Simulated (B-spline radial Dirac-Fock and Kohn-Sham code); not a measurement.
## Ds⁸⁰⁺: scattering cross sections and density moments

System: darmstadtium as Ds⁸⁰⁺, configuration [Ar] 3d10 4s2 (predicted ground configuration).

Calculated with an atomic code on a B-spline grid, using configuration-average Dirac-Fock orbitals.

| Item | Value |
| --- | --- |
| Sum of ⟨r⟩ | 2.756 bohr |
| Sum of ⟨r²⟩ | 0.3759 bohr² |
| Sum of ⟨1/r⟩ | 900.63 per bohr |
| Langevin diamagnetic susceptibility | -0.298 × 10⁻⁶ cm³/mol |
| Lamb shielding (α²/3)Σ⟨1/r⟩ | 15990 ppm |

Coherent scattering is the Thomson cross section weighted by f₀², without anomalous dispersion; incoherent scattering is Klein-Nishina weighted by S. The Lamb formula is the non-relativistic shielding expression. Electron correlation is left out. A dash stands where the photon energy is too low for the impulse approximation behind that column.

```
hν (keV)  coherent (b)  incoherent (b)  incoherent per electron (b)
       1         598.4               –                            –
       2         597.3               –                            –
       5         589.9               –                            –
      10         564.7               –                            –
 17.4793         505.5               –                            –
      20         482.2               –                            –
      30         387.8               –                            –
     200         33.18           8.932                        0.298
```
